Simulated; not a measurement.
Single points on GaCl2(CN) (GaCNCl₂).

```yaml
crystal:
  periodic: [false, false, false]
  atoms:
    - {symbol: Ga, position_ang: [0.289197, 0.499854, 0.005999]}
    - {symbol: Cl, position_ang: [2.421502, 0.500929, 0.054383]}
    - {symbol: Cl, position_ang: [-0.772278, 2.349627, -0.018794]}
    - {symbol: C, position_ang: [-0.675186, -1.167104, -0.015000]}
    - {symbol: N, position_ang: [-1.263225, -2.183296, -0.026588]}
basis:
  gaussian: {orbitals: STO-3G}
hamiltonian: {xc: hf}
scf: {omitted_lower_state_checks: [starts]}
output: {orbitals: {seedname: orbitals}}
```

The file start.molden holds the orbitals of an earlier run on this structure, at another level or in another basis.

```sh
$ dft run in.yaml --threads 4 --pin off --events-out ev --progress --plain --max-ram 3916MiB
```

Shortened log:

```
Functional definition: HF
514 factors; integrals over basis functions are off by at most 3.1e-5 eV
mean field evaluation 1: about -78944.0598 eV, gradient 3.7e1 eV
mean field evaluation 2: about -78944.0819 eV, gradient 3.7e1 eV
mean field evaluation 4: about -78948.9295 eV, gradient 2.9e0 eV
mean field evaluation 8: about -78948.9910 eV, gradient 4.5e-2 eV
mean field -78948.98949034 eV, -2901.3218502231 hartree, gradient 2.4e-5 eV, S^2 0.000000; 0 other end points of the search recorded, 0 dependent functions left out
reference -78948.98949034 eV, -2901.3218502231 hartree; 39, 39 occupied and 7, 7 virtual orbitals, 514 factors
Total energy: -78948.98949034 eV, -2901.3218502231 hartree
Checks for a lower state left out: starts
```

The first input with `gaussian: {orbitals: def2-TZVP, initial_orbitals: start.molden}`, `correlation: {method: mp2}` and without the key `hamiltonian` (abridged; 1.2 s):

```
Functional definition: HF
mean field -79858.55674104 eV, -2934.7478301594 hartree, gradient 7.7e-6 eV, S^2 0.000000
21 core orbitals not correlated: weight in the atoms' cores, before any rotation towards them, 1.000 or more for the frozen orbitals, at most 0.000 for the correlated occupied ones
second order -24.82858138 eV of doubles, -0.00000000 eV of singles
Total energy: -79883.38532243 eV, -2935.6602636958 hartree
Checks for a lower state left out: starts
```

First input, but with `gaussian: {orbitals: def2-TZVP, initial_orbitals: start.molden}`, `hamiltonian: {xc: pbe0, dispersion: d4}`, `output: {forces: true, orbitals: {seedname: orbitals}}` (abridged; 1.7 s):

```
Functional definition: PBE0
mean field -79936.40685384 eV, -2937.6087690361 hartree, gradient 9.6e-6 eV, S^2 0.000000
Total energy: -79936.54764176 eV, -2937.6139428968 hartree
Atom 0 force     0.173814     0.299890     0.003516 eV/Å
Atom 1 force    -0.484465    -0.010396    -0.011024 eV/Å
Atom 2 force     0.232253    -0.425212     0.005397 eV/Å
Atom 3 force    -1.197124    -2.068334    -0.022298 eV/Å
Atom 4 force     1.275522     2.204051     0.024409 eV/Å
Dipole moment:     0.199975     0.345663     0.003976 e Å
Checks for a lower state left out: starts
```

First input, but with `gaussian: {orbitals: def2-TZVP, initial_orbitals: start.molden}`, `hamiltonian: {xc: {name: r2SCANh}, dispersion: d4}` (abridged; 1.8 s):

```
Functional definition: r2SCANh
mean field -79950.67319678 eV, -2938.1330474691 hartree, gradient 1.3e-5 eV, S^2 0.000000
Total energy: -79950.71536008 eV, -2938.1345969418 hartree
Checks for a lower state left out: starts
```

As the first input, with `gaussian: {orbitals: def2-TZVP, initial_orbitals: start.molden}`, `hamiltonian: {xc: pbe, dispersion: d4}` (abridged; 0.7 s):

```
Functional definition: PBE
mean field -79933.42971994 eV, -2937.4993613831 hartree, gradient 2.3e-5 eV, S^2 0.000000
Total energy: -79933.59239635 eV, -2937.5053396309 hartree
Checks for a lower state left out: starts
```

As the first input, with `gaussian: {orbitals: 6-31G}`, `hamiltonian: {xc: {name: B3LYP}, dispersion: d4}` (abridged; 0.5 s):

```
Functional definition: B3LYP
mean field -79942.85022176 eV, -2937.8455584397 hartree, gradient 3.4e-5 eV, S^2 0.000000
Total energy: -79943.11717117 eV, -2937.8553686496 hartree
Checks for a lower state left out: starts
```

The first input with `gaussian: {orbitals: 6-31G}` (abridged; 0.35 s):

```
Functional definition: HF
mean field -79844.72197270 eV, -2934.2394118002 hartree, gradient 3.2e-5 eV, S^2 0.000000
Total energy: -79844.72197270 eV, -2934.2394118002 hartree
Checks for a lower state left out: starts
```

Geometry: PBE-D4/def2-SVP.

The 6-31G sets use Cartesian d functions. B3LYP takes the VWN-RPA correlation. Correlated methods freeze 21 core orbitals; core or outer-core shells of Ga are correlated, in sets that lack core-valence functions.

Time and hardware: 7 timed runs behind this (inputs of 5 atoms) needed 0.15 to 1.8 s of wall time each (median 0.7 s), on 4 threads of Intel Xeon Platinum 8488C. For example: PBE-D4/def2-TZVP single point, 0.7 s; MP2/def2-TZVP single point, 1.2 s. Each time covers all that its run computed. The hosts were shared with other jobs. The program was a development build.
